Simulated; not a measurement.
Input file for CH7AlOSSi, SMILES `C[S][Al]([OH])[SiH3]`:

```yaml
crystal:
  periodic: [false, false, false]
  atoms:
    - {symbol: C, position_ang: [-1.730474, -1.344169, -0.024086]}
    - {symbol: S, position_ang: [-1.262349, -0.578800, 1.561428]}
    - {symbol: Al, position_ang: [0.477644, 0.601052, 0.991625]}
    - {symbol: O, position_ang: [1.290313, 1.494294, 2.179083]}
    - {symbol: Si, position_ang: [1.309053, 0.685147, -1.304991]}
    - {symbol: H, position_ang: [-2.787863, -1.151453, -0.199725]}
    - {symbol: H, position_ang: [-1.563404, -2.418620, 0.033946]}
    - {symbol: H, position_ang: [-1.159702, -0.940977, -0.861101]}
    - {symbol: H, position_ang: [1.048458, 1.519228, 3.103504]}
    - {symbol: H, position_ang: [2.387930, 1.697092, -1.463894]}
    - {symbol: H, position_ang: [0.215511, 1.022209, -2.261403]}
    - {symbol: H, position_ang: [1.851980, -0.640106, -1.720287]}
basis:
  gaussian: {orbitals: def2-TZVPP}
correlation: {method: ccsd_t}
```

```sh
$ dft run in.yaml --threads 4 --pin off --events-out ev --progress --plain --max-ram 10444MiB
```

The program prints (abridged):

```
Functional definition: HF
1662 factors; integrals over basis functions are off by at most 1.1e-3 eV
mean field evaluation 1: about -28441.2092 eV, gradient 4.4e1 eV
mean field evaluation 2: about -28441.4407 eV, gradient 4.4e1 eV
mean field evaluation 4: about -28445.8131 eV, gradient 4.1e0 eV
mean field evaluation 8: about -28445.9108 eV, gradient 3.2e-1 eV
mean field evaluation 16: about -28445.9114 eV, gradient 1.2e-6 eV
mean field -28445.91135402 eV, -1045.3679609291 hartree, gradient 1.2e-6 eV, S^2 0.000000; 0 other end points of the search recorded, 0 dependent functions left out
17 core orbitals not correlated: weight in the atoms' cores, before any rotation towards them, 1.000 or more for the frozen orbitals, at most 0.000 for the correlated occupied ones
reference -28445.91135402 eV, -1045.3679609291 hartree; 15, 15 occupied and 254, 254 virtual orbitals, 1662 factors
second order -21.68912867 eV of doubles, -0.00000000 eV of singles
cycle   1  -22.58608699 eV  change   -9.0e-1 eV  update   1.1e-1
cycle   2  -23.17853487 eV  change   -5.9e-1 eV  update   3.3e-2
cycle   3  -23.30235649 eV  change   -1.2e-1 eV  update   1.7e-2
cycle   4  -23.29224143 eV  change    1.0e-2 eV  update   4.4e-3
cycle   5  -23.28992633 eV  change    2.3e-3 eV  update   2.0e-3
cycle   6  -23.29020376 eV  change   -2.8e-4 eV  update   5.9e-4
cycle   7  -23.28984103 eV  change    3.6e-4 eV  update   2.0e-4
cycle   8  -23.28979967 eV  change    4.1e-5 eV  update   6.5e-5
cycle   9  -23.28982664 eV  change   -2.7e-5 eV  update   2.5e-5
perturbative correction -0.92567298 eV, -0.0340178546 hartree
Total energy: -28470.12685364 eV, -1046.2578641261 hartree
```

It took 3.1 min on 4 threads of an Arm Neoverse V2 on a shared host, with 7.9 GiB of host memory at the peak.

Correlation energy per correlated electron: -0.807 eV. T1 diagnostic: 0.0127.
